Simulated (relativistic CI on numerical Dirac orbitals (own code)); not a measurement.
**Sg LXII: q coefficients and field-shift factors**

Calculated at this level of theory: Dirac-Coulomb-Breit CI, separate exchange-only KLI orbitals for each configuration, derivatives by finite differences, unscaled Slater integrals, QED left out (own radial code, finite nucleus).

CI space (outside the closed core [Ar] 3d10): 4s2.4p6.4d9, 4s2.4p6.4d8.4f, 4s2.4p5.4d10, 4s2.4p5.4d9.4f, 4s.4p6.4d10, 4s.4p6.4d9.4f, 4s2.4p6.4d8.5s, 4s2.4p4.4d10.4f. Levels of other configurations are missing.

With x = (α/α₀)² − 1 an excitation energy changes as ω = ω₀ + qx; K = 2q/ω₀ is the relative enhancement. Terms are leading LS components, so labels can repeat. The field-shift factor is F = δν/δ⟨r²⟩ for the transition from the lowest level.

Lowest level 4s2.4p6.4d9 2D_5/2.

```
                  Level  ω₀ (cm⁻¹)  q (cm⁻¹)  F (GHz/fm²)
     4s2.4p6.4d9 2D_3/2     922024    963500          175
 4s2.4p6.4d8.4f 2F°_5/2    2792696     25280          305
 4s2.4p6.4d8.4f 4P°_3/2    2815336     33470          307
 4s2.4p6.4d8.4f 4F°_7/2    2823800     32610          308
4s2.4p6.4d8.4f 2I°_13/2    2847826     15310          308
 4s2.4p6.4d8.4f 4G°_9/2    2863495     23880          309
 4s2.4p6.4d8.4f 2F°_5/2    2868201     34750          308
4s2.4p6.4d8.4f 4H°_11/2    2882627     22180          309
 4s2.4p6.4d8.4f 2G°_7/2    2911070     28560          305
 4s2.4p6.4d8.4f 2D°_3/2    2918924     29940          310
 4s2.4p6.4d8.4f 2H°_9/2    2944382     24920          310
 4s2.4p6.4d8.4f 2P°_1/2    2951433     24770          310
 4s2.4p6.4d8.4f 2F°_5/2    3039574     35740          316
```

At this charge energies of transitions that change n are usually good to better than 1 %, and those within a shell (Δn = 0) to a few per cent.

Task: Which transition from the lowest level has the largest |K|?

Result: 4s2.4p6.4d9 2D_3/2 at 922024 cm⁻¹, K = 2.09.
